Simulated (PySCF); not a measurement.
Someone meant to run LC-WPBE/6-31G, TDA in PySCF on H$_{3}$AlClNO, singlet, at a GFN2-xTB geometry (such geometries of metal compounds can be far from the true shape).

PySCF was given this input:
```python
from pyscf import gto, scf, dft, tdscf

mol = gto.Mole()
mol.atom = '''
    Al   -0.344621    0.029596    0.153292
    Cl    1.536900   -0.192687   -0.572725
    O    -0.721197   -0.639938    1.603217
    H    -1.010278   -0.996525    2.428700
    N    -1.563242    0.935345   -0.768364
    H    -2.514073    1.085004   -0.469674
    H    -1.410611    1.374541   -1.662678
'''
mol.basis = '6-31g'
mol.charge = 0
mol.spin = 0
mol.verbose = 4
mol.build()

mf = dft.RKS(mol)
mf.xc = 'lc_wpbe'
mf.kernel()
td = mf.TDA()
td.nstates = 5
td.max_cycle = 1
td.kernel()
td.analyze()
```

Output, abridged:

```

TD-SCF states [0, 1, 2, 3, 4] not converged.
Excitation energies (eV)
[6.84233981 8.3184273  8.51899379 8.62719173 9.44739897]

** Singlet excitation energies and oscillator strengths **
Excited State   1:      6.84234 eV    181.20 nm  f=0.0441
      24 -> 25       -0.70669
Excited State   2:      8.31843 eV    149.05 nm  f=0.0643
      21 -> 25       -0.16765
      23 -> 25       -0.64295
      24 -> 26        0.24188
Excited State   3:      8.51899 eV    145.54 nm  f=0.0001
      22 -> 25       -0.70669
Excited State   4:      8.62719 eV    143.71 nm  f=0.0246
      21 -> 25        0.43625
      23 -> 25       -0.29198
      24 -> 26       -0.47375
Excited State   5:      9.44740 eV    131.24 nm  f=0.5286
      21 -> 25        0.53064
      24 -> 26        0.46590

** Transition electric dipole moments (AU) **
state          X           Y           Z        Dip. S.      Osc.
  1        -0.1423     -0.4322     -0.2365      0.2630      0.0441
  2        -0.4139     -0.0682      0.3737      0.3156      0.0643
  3         0.0045      0.0135      0.0074      0.0003      0.0001
  4        -0.2969      0.1450     -0.0862      0.1166      0.0246
  5         1.1254     -0.7436      0.6814      2.2837      0.5286

** Transition velocity dipole moments (imaginary part, AU) **
state          X           Y           Z        Dip. S.      Osc.
  1        -0.0327     -0.0992     -0.0543      0.0139      0.0368
  2        -0.1493      0.0101      0.0714      0.0275      0.0599
  3         0.0051      0.0156      0.0085      0.0003      0.0007
  4        -0.0198     -0.0081      0.0267      0.0012      0.0025
  5         0.2617     -0.1669      0.1475      0.1181      0.2268

** Transition magnetic dipole moments (imaginary part, AU) **
state          X           Y           Z
  1         0.4747      0.1259     -0.5157
  2         0.1525      0.4634      0.2535
  3         0.4553     -0.3415      0.3500
  4         0.0924      0.2803      0.1535
  5        -0.0404     -0.1225     -0.0671
```

**Question.** Find the mistake and give the fix.

**Answer.** td.max_cycle is too small. The run doesn't converge: `TD-SCF states [0, 1, 2, 3, 4] not converged.`. Mend: leave the default.
```diff
 td.nstates = 5
-td.max_cycle = 1
 td.kernel()
```
In the mended run the five states converge to 6.53, 7.87, 8.04, 8.10 and 8.62 eV. The ground-state SCF energy, -834.15953 Eh, is the same in both runs.
